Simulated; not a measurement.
Reaction (formal exchange of groups at the Si–C bond): `FC([SiH3])[SiH2]Cl` + `CCCF` → `FCC[SiH2]Cl` + `CC(F)[SiH3]`

Computed with an electronic-structure code on PBE0-D4/def2-TZVP structures; ΔE is electronic, products minus reactants. CBS: MP2 limit from def2 TZ/QZ plus the TZ coupled-cluster correction, frozen cores. Functionals use def2-TZVPP. B3LYP here is the variant with VWN-RPA as its local correlation; programs differ in this. Each species was taken in one conformer, which may not be the lowest.

`FC([SiH3])[SiH2]Cl`:

Z-matrix (Å, degrees):
```
C
Si 1 1.900
Si 1 1.883 2 114.0
F 1 1.403 2 108.9 3 -122.5
H 1 1.099 2 108.1 3 120.7
H 2 1.485 1 110.0 3 54.7
H 2 1.486 1 108.0 3 -64.9
H 2 1.483 1 109.2 3 175.3
Cl 3 2.051 1 110.5 2 173.1
H 3 1.483 1 108.3 2 54.4
H 3 1.480 1 110.1 2 -67.4
```

`CCCF`:

Z-matrix (Å, degrees):
```
C
C 1 1.519
H 1 1.091 2 110.8
H 1 1.092 2 111.2 3 -120.1
H 1 1.094 2 111.1 3 119.8
C 2 1.507 1 113.2 3 -59.2
H 2 1.095 1 110.4 3 62.7
H 2 1.096 1 110.4 3 -179.7
F 6 1.387 2 110.4 1 62.4
H 6 1.096 2 111.3 1 -56.6
H 6 1.094 2 111.5 1 -178.4
```

`FCC[SiH2]Cl`:

Z-matrix (Å, degrees):
```
C
C 1 1.510
F 1 1.386 2 109.9
H 1 1.094 2 111.3 3 119.1
H 1 1.094 2 111.7 3 -119.0
Si 2 1.873 1 114.7 3 -56.3
H 2 1.096 1 110.2 3 65.9
H 2 1.095 1 108.9 3 -177.3
Cl 6 2.062 2 108.7 1 -55.8
H 6 1.483 2 109.6 1 -173.2
H 6 1.479 2 113.0 1 63.8
```

`CC(F)[SiH3]`:

Cartesian coordinates in Å:
```
C 0.039 -1.377 0.349
C -0.057 -0.240 -0.639
F -1.286 -0.321 -1.308
Si 0.065 1.489 0.144
H -0.731 -1.297 1.119
H -0.079 -2.337 -0.159
H 1.016 -1.368 0.839
H 0.720 -0.348 -1.407
H 1.399 1.628 0.789
H -0.997 1.638 1.173
H -0.090 2.533 -0.899
```

(1) Is it downhill or uphill in electronic energy at CCSD(T)/CBS, and by how much? (Estimate.)

(2) What do these levels give: PBE-D4, PBE0-D4, B3LYP-D4, ωB97X-V, ωB97M-V, B2PLYP, PBE, PBE0, HF/def2-QZVPP, SCS-MP2/def2-QZVPP, HF/CBS(def2), CCSD/CBS(def2)? (Best estimate.)

Largest T1 diagnostic among the species: 0.011.

Results:

(1) The calculation gave: Downhill: ΔE = -5.0 kcal/mol.

(2) Computed: PBE-D4 -4.4, PBE0-D4 -4.8, B3LYP-D4 -4.6, ωB97X-V -5.0, ωB97M-V -5.0, B2PLYP -4.8, PBE -4.3, PBE0 -4.7, HF/def2-QZVPP -5.2, SCS-MP2/def2-QZVPP -5.1, HF/CBS(def2) -5.2, CCSD/CBS(def2) -5.0 kcal/mol.

Wall-clock times of runs on species here (11 atoms): PBE-D4/def2-TZVPP single point (4 runs), 1.7 to 4.4 s each; B3LYP-D4/def2-TZVPP single point (4 runs), 2.3 to 8.5 s each; wB97X-V/def2-TZVPP single point (4 runs), 3.9 to 14 s each; wB97M-V/def2-TZVPP single point (4 runs), 4.8 to 19 s each; PBE0-D4/def2-TZVP relaxation (4 runs), 10 to 62 s each; CCSD(T)/def2-TZVPP single point (4 runs), 36 s to 7.9 min each. They ran on 2 to 4 threads of various Arm Neoverse and Intel Xeon processors. The hosts were shared with other jobs. The program was a development build.
